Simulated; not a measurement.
Bond length: PBE against PBE0 for 8 species with Si–H bonds (Å; each level at its own relaxed geometries; where no basis is named, def2-TZVP; DFT functionals carry a dispersion term only where D3 is named).

| species | quantity | PBE |
|---|---|---|
| C2H6Cl2Si (SMILES ClC[SiH2]CCl), singlet | mean Si–H bond | 1.496 |
| Cl2H6Si3 (SMILES [SiH3][Si@H](Cl)[SiH2]Cl), singlet | mean Si–H bond | 1.495 |
| Cl2H4O2Si2 (SMILES O[Si@H](Cl)O[SiH2]Cl), singlet | mean Si–H bond | 1.482 |
| C2H5NSi (SMILES C[SiH2]C#N), singlet | mean Si–H bond | 1.491 |
| F3HSi3, F[Si]1=[SiH][Si]1(F)F (Cs), singlet | mean Si–H bond | 1.507 |
| F2H2O2Si2, O[Si@@]1(F)O[Si@@H]1F (C1), singlet | mean Si–H bond | 1.491 |
| H3NSi3, N[Si]1=[Si]=[SiH]1 (Cs), singlet | mean Si–H bond | 1.504 |
| H6OSi3, [SiH3][Si@H]1O[SiH2]1 (C1), singlet | mean Si–H bond | 1.496 |

Question: In which direction, and by how much, should these PBE values differ from PBE0?

Answer: Over these rows PBE lies above PBE0 in 8 and below it in 0. Mean signed difference +0.011 Å (median +0.010), mean absolute 0.011 Å. Range: +0.010 (C2H6Cl2Si (SMILES ClC[SiH2]CCl), singlet) to +0.014 (F3HSi3, F[Si]1=[SiH][Si]1(F)F (Cs), singlet); nearest: C2H6Cl2Si (SMILES ClC[SiH2]CCl), singlet; Cl2H6Si3 (SMILES [SiH3][Si@H](Cl)[SiH2]Cl), singlet; Cl2H4O2Si2 (SMILES O[Si@H](Cl)O[SiH2]Cl), singlet; C2H5NSi (SMILES C[SiH2]C#N), singlet; H6OSi3, [SiH3][Si@H]1O[SiH2]1 (C1), singlet.

```csv
species,quantity,PBE,PBE0,PBE − PBE0
"C2H6Cl2Si (SMILES ClC[SiH2]CCl), singlet",mean Si–H bond,1.496,1.487,+0.010
"Cl2H6Si3 (SMILES [SiH3][Si@H](Cl)[SiH2]Cl), singlet",mean Si–H bond,1.495,1.486,+0.010
"Cl2H4O2Si2 (SMILES O[Si@H](Cl)O[SiH2]Cl), singlet",mean Si–H bond,1.482,1.472,+0.010
"C2H5NSi (SMILES C[SiH2]C#N), singlet",mean Si–H bond,1.491,1.482,+0.010
"F3HSi3, F[Si]1=[SiH][Si]1(F)F (Cs), singlet",mean Si–H bond,1.507,1.493,+0.014
"F2H2O2Si2, O[Si@@]1(F)O[Si@@H]1F (C1), singlet",mean Si–H bond,1.491,1.479,+0.012
"H3NSi3, N[Si]1=[Si]=[SiH]1 (Cs), singlet",mean Si–H bond,1.504,1.491,+0.013
"H6OSi3, [SiH3][Si@H]1O[SiH2]1 (C1), singlet",mean Si–H bond,1.496,1.486,+0.010
```

PBE0 is itself an approximate functional, so these are differences between two approximations. How the rows were picked: each rests on the lowest structure that PBE0 found for a species, here main-group singlets alone whose bonds of this kind lie within 0.06 Å of each other, and only if it has the bonds drawn (isomer and cluster sets apart). 154 such values of this class stand on points that pass the checks (modes over 15 cm⁻¹, clear bonding, no singlet with degenerate open orbitals and, where defined, T1 under 0.022 for singlets or 0.03 for open shells and <S²> within 0.1 of the pure value); species with a large T1 in CCSD(T) are not taken. For 148 of them PBE reaches like points (same bonds, angles within 12°, torsions within 30°, angle sums at three-coordinate atoms within 8°) that pass too; the other 6 are left out, so the spread may be understated. These 8, one a species, are a random draw from those not tabulated elsewhere. Differences are taken before rounding.
